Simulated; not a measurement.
Start from `OB[CH2][AlH2]` and change one atom or group to get `OBCCl`.

PBE0-D4/def2-TZVP geometries, multiplicity 1. Each molecule was computed in one conformer, which needn't be the lowest.

| property | `OB[CH2][AlH2]` |
| --- | --- |
| ideal-gas entropy at 298 K and 1 bar (rigid rotor, harmonic PBE0-D4/def2-TZVP) / J/(mol·K) | 333 |
| HOMO energy (ωB97M-V/def2-TZVPP) / eV | -10.09 |
| HOMO–LUMO gap (PBE0/def2-TZVPP) / eV | 6.46 |
| HOMO–LUMO gap (B3LYP/def2-TZVPP) / eV | 6.02 |
| LUMO energy (ωB97M-V/def2-TZVPP) / eV | 0.18 |
| HOMO–LUMO gap (PBE/def2-TZVPP) / eV | 4.43 |

Q: Give the same properties after the change, and the shifts. (Estimate.)

A: The calculation gave: 
| property | `OBCCl` | shift |
| --- | --- | --- |
| ideal-gas entropy at 298 K and 1 bar (rigid rotor, harmonic PBE0-D4/def2-TZVP) / J/(mol·K) | 297 | -36 |
| HOMO energy (ωB97M-V/def2-TZVPP) / eV | -10.84 | -0.75 |
| HOMO–LUMO gap (PBE0/def2-TZVPP) / eV | 8.35 | 1.89 |
| HOMO–LUMO gap (B3LYP/def2-TZVPP) / eV | 7.87 | 1.85 |
| LUMO energy (ωB97M-V/def2-TZVPP) / eV | 1.75 | 1.57 |
| HOMO–LUMO gap (PBE/def2-TZVPP) / eV | 5.93 | 1.50 |

With PBE0 the HOMO falls by 0.66 eV and the LUMO rises by 1.23 eV, so the gap widens by about 1.89 eV. PBE moves the HOMO by -0.50 eV and ωB97M-V by -0.75 eV. The zero-point energy changes by -29.1 kJ/mol with -6 modes.

B3LYP here is the variant with VWN-RPA as its local correlation; programs differ in this.

Positive LUMOs are unbound, so they and the gaps depend on the basis.

Wall-clock times of runs on species here (8 to 10 atoms): PBE0-D4/def2-TZVPP single point (2 runs), 2.6 to 3.6 s each; B97M-V/def2-TZVPP single point (2 runs), 9.5 to 13 s each; wB97M-V/def2-TZVPP single point (2 runs), 9.5 to 15 s each; PBE0-D4/def2-TZVP relaxation (2 runs), 24 to 91 s each; PBE0-D4/def2-TZVP vibrational analysis (2 runs), 95 s to 2.6 min each. They ran on 2 threads of Arm Neoverse V1 or Arm Neoverse V2. The hosts were shared with other jobs. The program was a development build.
